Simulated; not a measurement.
Program: an electronic-structure code.

The input (input.yaml):

```yaml
accuracy: low
crystal:
  lattice:
    - [5.4, 0.0, 0.0]
    - [-4.05, 7.014806, 0.0]
    - [0.0, 0.0, 4.2768]
  atoms:
    - { symbol: Ru, position: [-0.02096849, -0.01159388, -0.01096624] }
    - { symbol: Ru, position: [0.12726088, 0.21780874, 0.46373801] }
    - { symbol: Ru, position: [-0.01912302, 0.33722914, 0.00978155] }
    - { symbol: Ru, position: [0.19206174, 0.54640215, 0.49885308] }
    - { symbol: Ru, position: [0.01395611, 0.65602391, 0.04184671] }
    - { symbol: Ru, position: [0.17218347, 0.88349394, 0.49727072] }
    - { symbol: Ru, position: [0.49893772, -0.01309095, -0.00235539] }
    - { symbol: Ru, position: [0.630432, 0.22599139, 0.49498464] }
    - { symbol: Ru, position: [0.49990287, 0.35291005, -0.00341507] }
    - { symbol: Ru, position: [0.68023661, 0.56461165, 0.49432234] }
    - { symbol: Ru, position: [0.54921849, 0.68008171, -0.00094799] }
    - { symbol: Ru, position: [0.6712603, 0.89621326, 0.49274055] }
    - { symbol: "N", position: [0.32761877, 0.12469931, 0.7872368] }
basis:
  ecutwfc: 420.0
kpoints:
  mp_grid: { grid: [3, 2, 3] }
hamiltonian:
  xc: pbesol
scf:
  occupations: { method: fermi_dirac, width: 0.1 }
  lower_state_search: "off"
  max_iter: 72
md:
  timestep: 1.5
  n_steps: 25
  ensemble: nvt_langevin
  initial_velocities: maxwell_boltzmann
  seed: 565348
```

Command:

```bash
$ dft run input.yaml --threads 2 --pin off --max-ram 5120MiB --backend cpu --events-out ev --progress --plain --runs-dir out
```

Task: What happens when this is run?

Result: The input was rejected before any iteration.

```
Error: invalid value for `md.temperature`: is required — the nvt_* ensembles, npt_langevin and the maxwell_boltzmann velocity draw need a target temperature in K
```

Timing: the PBEsol dynamics run behind this (13 atoms in its input) lasted 0.03 s of wall time on 2 threads of Arm Neoverse V1. The host was shared, so the time is rough. The program was a development build.
